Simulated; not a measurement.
Reactions of `O[SiH](F)[TeH]`.

Computed with an electronic-structure code on PBE0-D4/def2-TZVP structures; ΔE is electronic, products minus reactants. CCSD(T)/CBS is the MP2 limit (def2-TZVPP, def2-QZVPP) plus CCSD(T) − MP2 in def2-TZVPP, frozen cores. This one scheme is used for every species. DFT in def2-TZVPP. Elements past krypton have def2 core potentials. For Ga, Sb, Te outer-core shells are correlated without core-valence functions, which leaves a few kJ/mol of doubt a bond. Scalar relativity is left out up to krypton. One conformer a species, not always the lowest.

```csv
reaction,CCSD/CBS(def2) (eV),PBE0-D4 (eV),CCSD(T)/CBS(def2) (eV)
`O[SiH](F)[TeH]` + `[SiH3]CS` → `O[SiH](F)CS` + `[SiH3][TeH]`,-0.11,-0.11,-0.11
`O[SiH](F)[TeH]` + `CO[Si](O)(F)F` → `C[Te][SiH](O)F` + `O[Si](O)(F)F`,-0.60,-0.56,-0.63
`O[SiH](F)[TeH]` + `F[C]1=[CH][AlH]1` → `[TeH][C]1=[CH][AlH]1` + `O[SiH](F)F`,-1.75,-1.48,-1.75
`O[SiH](F)[TeH]` + PH₃ → `P[TeH]` + `O[SiH2]F`,0.27,0.30,0.27
`O[SiH](F)[TeH]` + `C[O][SbH][SiH3]` → `O[SiH]([SiH3])[TeH]` + `C[O][SbH][F]`,1.10,1.02,1.07
`O[SiH](F)[TeH]` + `[CH3][GaH][CH3]` → `[CH3][Ga]([CH3])[TeH]` + `O[SiH2]F`,-0.79,-0.71,-0.79
`O[SiH](F)[TeH]` + `C=C(F)BO` → `C=C(F)[SiH](O)F` + `OB[TeH]`,0.43,0.45,0.41
`O[SiH](F)[TeH]` + `B1CS1` → `[TeH]B1CS1` + `O[SiH2]F`,-0.03,0.00,-0.05
`O[SiH](F)[TeH]` + `FC(Cl)Cl` → `O[Si](F)(Cl)[TeH]` + `FCCl`,-1.78,-1.72,-1.76
`O[SiH](F)[TeH]` + `CBC(O)F` → `O[C@@H](F)[Si@H](O)F` + `CB[TeH]`,-0.07,-0.08,-0.11
```

Largest T1 diagnostic: 0.016, for `B1CS1`.

Wall times of runs on species here (4 to 11 atoms): PBE0-D4/def2-TZVPP single point (29 runs), 0.6 to 6.5 s each; CCSD(T)/def2-QZVPP single point (3 runs), 10 s to 8.2 min each; PBE0-D4/def2-TZVP relaxation (28 runs), 2.5 s to 2.3 min each; PBE0-D4/def2-TZVP vibrational analysis (26 runs), 8.5 s to 3.1 min each. They ran on 2 to 4 threads of various Arm Neoverse and Intel Xeon processors (where recorded). Some hosts were shared with other jobs. The program was a development build.
